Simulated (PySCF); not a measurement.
Geometry (Å), atoms numbered from 1 in this order:
```xyz
24

Sn    1.259    0.353   -0.841
C     1.724    2.345   -1.521
C     2.755   -1.056   -1.491
C     0.778    0.247    1.289
Sn   -1.274   -0.359    0.841
C    -2.763    1.064    1.478
C    -1.744   -2.348    1.526
C    -0.792   -0.257   -1.288
H     2.683    2.677   -1.097
H     0.937    3.045   -1.206
H     1.796    2.364   -2.618
H     2.763   -1.118   -2.589
H     2.537   -2.052   -1.081
H     3.752   -0.741   -1.149
H     1.361   -0.502    1.847
H     0.860    1.214    1.810
H    -2.486    2.073    1.142
H    -3.744    0.805    1.054
H    -2.841    1.065    2.575
H    -1.762   -2.377    2.625
H    -2.728   -2.663    1.149
H    -0.984   -3.056    1.166
H    -0.876   -1.220   -1.815
H    -1.367    0.497   -1.847
```

- shielding tensors at PBE0/pcSseg-1 (def2-TZVP on Sn) (GIAO)
- coordinates at the PBE0-D3(BJ)/def2-SVP level
- program: PySCF 2.14.0 with density-fitted response routines
- no solvent, rapidly exchanging positions averaged, scalar relativity only through the core potential, one conformer

References, each an isolated molecule treated in the same way: $^{13}$C (σref 184.41), $^{1}$H (σref 31.27) vs TMS.

```tsv
atoms	nucleus	count	δ (ppm)
C2/C3/C6/C7	$^{13}$C	4	-4.1
H15/H16/H23/H24	$^{1}$H	4	0.81
H9/H10/H11/H12/H13/H14/H17/H18/H19/H20/H21/H22	$^{1}$H	12	?
C4/C8	$^{13}$C	2	?
```

Problem. Fill in the missing shifts.

Solution. 
- C4/C8: 11.6 ppm, carbon bonded to 2 Sn, 2 H
- H9/H10/H11/H12/H13/H14/H17/H18/H19/H20/H21/H22: 0.27 ppm, hydrogen on a carbon bonded to Sn

Sn is described by an effective core potential, so it has no shielding of its own here; spin–orbit effects on the atoms bonded to it, which can be large, are absent, and the values of these neighbours are rough. Shifts are as computed, not scaled to solution data. Of 1309 compounds with measured shifts, 239 miss one by over three times the rms of a fit or turn the order of signals round; such compounds aren't used in these exercises.

Run time: the PBE0/pcSseg-1 Sn:def2-TZVP NMR shielding run behind this (24 atoms in its input) took 84 s (wall time) on one thread of Arm Neoverse V2, with a peak memory of 1.5 GiB. The host was shared with other jobs.
